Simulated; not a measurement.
Cm3+, 93 electrons, occupied as [Rn] 5f7 (the NIST ground configuration).

Calculated with a radial shooting solver on a logarithmic mesh with Libxc functionals: scalar-relativistic Kohn-Sham, PBE, spin-polarised, spherical densities, point nucleus; open shells are filled with parallel spins first (spin-orbit coupling, left out, can overturn this in heavy ions).

Energy parts (eV):
part                       energy
total                  -849661.98
kinetic                1020824.72
electron-nucleus      -2168208.07
Hartree                 311590.67
exchange-correlation    -13869.31

Orbitals (lengths in bohr, moments of r in powers of bohr; r(90%) holds 90 % of the orbital's charge):
| orbital | occ. | eigenvalue (eV) | r(90%) |
|---|---|---|---|
| 1s up | 1 | -129009.5 | 0.0238 |
| 1s down | 1 | -129009.5 | 0.0238 |
| 2s up | 1 | -24543.55 | 0.0840 |
| 2s down | 1 | -24543.53 | 0.0840 |
| 2p up | 3 | -20047.97 | 0.0830 |
| 2p down | 3 | -20047.95 | 0.0830 |
| 3s up | 1 | -6301.957 | 0.204 |
| 3s down | 1 | -6301.122 | 0.204 |
| 3p up | 3 | -5067.895 | 0.215 |
| 3p down | 3 | -5067.013 | 0.215 |
| 3d up | 5 | -4073.646 | 0.203 |
| 3d down | 5 | -4072.956 | 0.203 |
| 4s up | 1 | -1665.988 | 0.427 |
| 4s down | 1 | -1665.453 | 0.427 |
| 4p up | 3 | -1263.942 | 0.467 |
| 4p down | 3 | -1263.504 | 0.467 |
| 4d up | 5 | -885.8554 | 0.495 |
| 4d down | 5 | -885.3673 | 0.495 |
| 4f up | 7 | -494.0743 | 0.505 |
| 4f down | 7 | -493.2803 | 0.504 |
| 5s up | 1 | -398.9982 | 0.865 |
| 5s down | 1 | -396.3630 | 0.862 |
| 5p up | 3 | -272.5718 | 0.985 |
| 5p down | 3 | -269.1165 | 0.982 |
| 5d up | 5 | -146.4971 | 1.17 |
| 5d down | 5 | -142.3260 | 1.17 |
| 5f up | 7 | -32.2569 | 1.88 |
| 5f down | 0 | -28.0971 | 1.97 |
| 6s up | 1 | -81.5928 | 1.89 |
| 6s down | 1 | -77.6428 | 1.92 |
| 6p up | 3 | -50.7676 | 2.35 |
| 6p down | 3 | -47.8618 | 2.40 |
| 6d up | 0 | -23.6730 | 3.50 |
| 6d down | 0 | -22.2435 | 3.63 |
| 7s up | 0 | -23.6049 | 4.30 |
| 7s down | 0 | -22.7317 | 4.38 |
| 7p up | 0 | -16.8517 | 5.33 |

The highest occupied level is 5f up at -32.257 eV. Spin moment in Bohr magnetons: 7. The density falls to 0.001 e/bohr^3 at r = 3.44 bohr. Summed over all electrons, <r^2> = 50.12 bohr^2, which gives a Langevin (diamagnetic) susceptibility term of -39.7 x 10^-6 cm^3/mol. For comparison, the ionisation energy in NIST's Atomic Spectra Database is 37.7 eV (semi-empirical). In exact Kohn-Sham theory the highest level is minus the ionisation energy, but local and semilocal functionals leave it too shallow, through self-interaction and a potential that decays too fast; potentials with the right tail come closer.

Run time: the run behind this needed 0.53 s of wall time on one thread (processor not recorded).
